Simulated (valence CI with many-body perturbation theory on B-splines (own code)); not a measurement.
# Lv¹⁰³⁺: electric-dipole lines

Method: relativistic CI+MBPT: three valence electrons over a frozen Dirac-Fock core [Ne], radial functions for each j: 11 s, 11 p, 10 d, 8 f, 5 g, 2 h, with the one-electron correlation potential Σ1 (screened to all orders), the two-electron term Σ2, the three-electron term Σ3, Breit, model QED; selected single and double excitations, second order for the rest, scaled by the run's own slope (own B-spline code, finite nucleus).

No measured spectrum was set against this ion. As an estimate, large intervals hold to a few tenths of a per cent, small ones and those within an open d or f shell to about a per cent. The start configuration was taken from a lighter ion of the sequence.

Lines 201 to 250 of 568 in falling wavelength, among levels below 110910 × 10³ cm⁻¹, chosen from the strongest by gf and those to the six lowest levels. Wavelengths and rates use the calculated energies. Electric multipoles are in the length gauge, E1 and E2 with the static RPA response of the core. Weak lines are less certain than strong ones. Lines between different terms over intervals too small for the method are left out, as are lines whose strength nearly cancels. The highest levels of a list are the least certain.

Levels are named by their leading jj configuration (3d3/2^4 stands for four electrons in 3d with j = 3/2), which in mixed levels can hold well under half, so a name can repeat and another be missing. Letters in brackets count levels of one name in rising energy.

```tsv
λ vac (nm)	Upper	Lower	A (s⁻¹)	S (a.u.)
0.3075	(3p3/2^2 3d3/2) J=3/2 [b]	(3s 3p3/2 3d3/2) J=1/2 [c]	2.42e+14	1.39e-02
0.3074	(3p3/2 3d3/2 3d5/2) J=7/2 [a]	(3s 3d3/2 3d5/2) J=5/2 [a]	1.25e+14	1.44e-02
0.3074	(3p3/2^2 3d5/2) J=5/2 [a]	(3s 3p3/2 3d5/2) J=3/2 [b]	1.83e+14	1.58e-02
0.3073	(3p3/2 3d3/2 3d5/2) J=3/2 [c]	(3s 3d3/2 3d5/2) J=1/2	1.23e+14	7.06e-03
0.3072	(3p3/2 3d3/2^2) J=3/2 [b]	(3s 3d3/2^2) J=1/2	2.92e+14	1.67e-02
0.3071	(3p3/2 3d3/2 3d5/2) J=7/2 [c]	(3s 3d3/2 3d5/2) J=5/2 [b]	8.23e+13	9.41e-03
0.3070	(3p1/2 3p3/2^2) J=3/2	(3s 3p1/2 3p3/2) J=3/2 [b]	2.70e+13	1.54e-03
0.3070	(3p1/2 3d3/2^2) J=5/2	(3p1/2^2 3d3/2) J=3/2	5.62e+13	4.82e-03
0.3070	(3p3/2 3d3/2 3d5/2) J=5/2 [c]	(3s 3d3/2 3d5/2) J=5/2 [b]	4.65e+13	3.99e-03
0.3067	(3p3/2 3d3/2 3d5/2) J=5/2 [a]	(3s 3d3/2 3d5/2) J=3/2 [a]	6.45e+13	5.51e-03
0.3066	(3p1/2 3p3/2 3d5/2) J=5/2 [a]	(3s 3p1/2 3d5/2) J=7/2	1.96e+13	1.68e-03
0.3066	(3p1/2 3p3/2 3d3/2) J=3/2 [a]	(3s 3p1/2 3d3/2) J=5/2	5.33e+13	3.04e-03
0.3066	(3p3/2^2 3d5/2) J=3/2	(3s 3p3/2 3d5/2) J=5/2 [b]	1.42e+14	8.08e-03
0.3066	(3p1/2 3p3/2 3d5/2) J=5/2 [b]	(3s 3p1/2 3d5/2) J=3/2	4.77e+13	4.07e-03
0.3066	(3s 3p3/2 3d3/2) J=3/2 [b]	(3s^2 3d3/2) J=3/2	1.09e+14	6.19e-03
0.3066	(3p3/2 3d3/2 3d5/2) J=9/2 [b]	(3s 3d3/2 3d5/2) J=7/2 [b]	1.95e+14	2.77e-02
0.3065	(3d3/2^2 3d5/2) J=5/2 [a]	(3p1/2 3d3/2 3d5/2) J=3/2 [b]	2.24e+13	1.91e-03
0.3065	(3p3/2 3d3/2 3d5/2) J=1/2 [a]	(3s 3d3/2 3d5/2) J=3/2 [a]	1.11e+14	3.16e-03
0.3065	(3p3/2 3d3/2 3d5/2) J=5/2 [b]	(3s 3d3/2 3d5/2) J=3/2 [a]	1.08e+14	9.19e-03
0.3064	(3p3/2 3d3/2^2) J=5/2	(3s 3d3/2^2) J=3/2	2.44e+14	2.08e-02
0.3064	(3p3/2^2 3d5/2) J=7/2	(3s 3p3/2 3d5/2) J=7/2 [a]	1.16e+14	1.32e-02
0.3064	(3p3/2^2 3d5/2) J=3/2	(3s 3p3/2 3d5/2) J=3/2 [b]	1.33e+14	7.57e-03
0.3063	(3p3/2^2 3d5/2) J=9/2	(3s 3p3/2 3d5/2) J=7/2 [a]	2.47e+13	3.50e-03
0.3063	(3p1/2 3p3/2 3d5/2) J=5/2 [b]	(3s 3p1/2 3d5/2) J=5/2 [b]	1.82e+13	1.55e-03
0.3063	(3p3/2 3d3/2 3d5/2) J=3/2 [c]	(3s 3d3/2 3d5/2) J=3/2 [b]	1.17e+14	6.61e-03
0.3062	(3p1/2 3p3/2 3d5/2) J=7/2 [a]	(3s 3p1/2 3d5/2) J=5/2 [a]	1.46e+14	1.66e-02
0.3062	(3p3/2^3) J=3/2	(3s 3p3/2^2) J=3/2	4.46e+14	2.53e-02
0.3062	(3p3/2 3d3/2 3d5/2) J=5/2 [b]	(3s 3d3/2 3d5/2) J=7/2 [a]	2.36e+13	2.01e-03
0.3062	(3p3/2 3d3/2^2) J=1/2	(3s 3d3/2^2) J=3/2	1.67e+14	4.72e-03
0.3062	(3p3/2^2 3d3/2) J=3/2 [b]	(3s 3p3/2 3d3/2) J=5/2 [b]	1.93e+14	1.09e-02
0.3062	(3s 3p3/2 3d5/2) J=7/2 [b]	(3s^2 3d5/2) J=5/2	2.87e+14	3.25e-02
0.3062	(3p3/2 3d3/2 3d5/2) J=1/2 [b]	(3s 3d3/2 3d5/2) J=1/2	2.59e+14	7.33e-03
0.3061	(3p3/2^2 3d5/2) J=5/2 [b]	(3s 3p3/2 3d5/2) J=5/2 [b]	2.90e+14	2.46e-02
0.3061	(3s 3p1/2 3p3/2) J=3/2 [b]	(3s^2 3p1/2) J=1/2	5.93e+13	3.36e-03
0.3060	(3p3/2 3d3/2 3d5/2) J=7/2 [c]	(3s 3d3/2 3d5/2) J=9/2	2.23e+13	2.52e-03
0.3060	(3p1/2 3p3/2^2) J=5/2	(3s 3p1/2 3p3/2) J=5/2	2.16e+13	1.84e-03
0.3059	(3p3/2^2 3d5/2) J=5/2 [b]	(3s 3p3/2 3d5/2) J=3/2 [b]	1.73e+13	1.46e-03
0.3058	(3p1/2 3p3/2 3d3/2) J=1/2 [b]	(3s 3p1/2 3d3/2) J=1/2	5.61e+13	1.58e-03
0.3057	(3p3/2 3d3/2 3d5/2) J=5/2 [d]	(3s 3d3/2 3d5/2) J=3/2 [b]	7.08e+13	5.99e-03
0.3057	(3d3/2^2 3d5/2) J=3/2	(3p1/2 3d3/2 3d5/2) J=3/2 [b]	1.17e+14	6.59e-03
0.3057	(3p3/2 3d3/2 3d5/2) J=5/2 [a]	(3s 3d3/2 3d5/2) J=5/2 [a]	1.49e+13	1.26e-03
0.3056	(3p3/2 3d3/2 3d5/2) J=3/2 [a]	(3s 3d3/2 3d5/2) J=5/2 [a]	1.22e+14	6.88e-03
0.3056	(3p1/2 3p3/2 3d3/2) J=7/2	(3s 3p1/2 3d3/2) J=5/2	2.14e+14	2.42e-02
0.3055	(3p3/2 3d3/2 3d5/2) J=9/2 [b]	(3s 3d3/2 3d5/2) J=9/2	9.76e+13	1.37e-02
0.3055	(3p3/2 3d3/2 3d5/2) J=5/2 [b]	(3s 3d3/2 3d5/2) J=5/2 [a]	6.83e+13	5.77e-03
0.3054	(3p3/2^2 3d5/2) J=1/2	(3s 3p3/2 3d5/2) J=3/2 [a]	2.91e+14	8.20e-03
0.3054	(3s 3p3/2 3d3/2) J=5/2 [b]	(3s^2 3d3/2) J=3/2	5.02e+14	4.23e-02
0.3054	(3p1/2^2 3p3/2) J=3/2	(3s 3p1/2^2) J=1/2	3.47e+13	1.95e-03
0.3054	(3p3/2^2 3d5/2) J=7/2	(3s 3p3/2 3d5/2) J=5/2 [a]	1.45e+14	1.64e-02
0.3054	(3p3/2 3d3/2 3d5/2) J=9/2 [a]	(3p1/2 3p3/2 3d5/2) J=7/2 [b]	8.91e+13	1.25e-02
```

A run of the calculation behind this needed 74 s (wall time) on one thread of Arm Neoverse V1. The host was shared, so the time is rough.
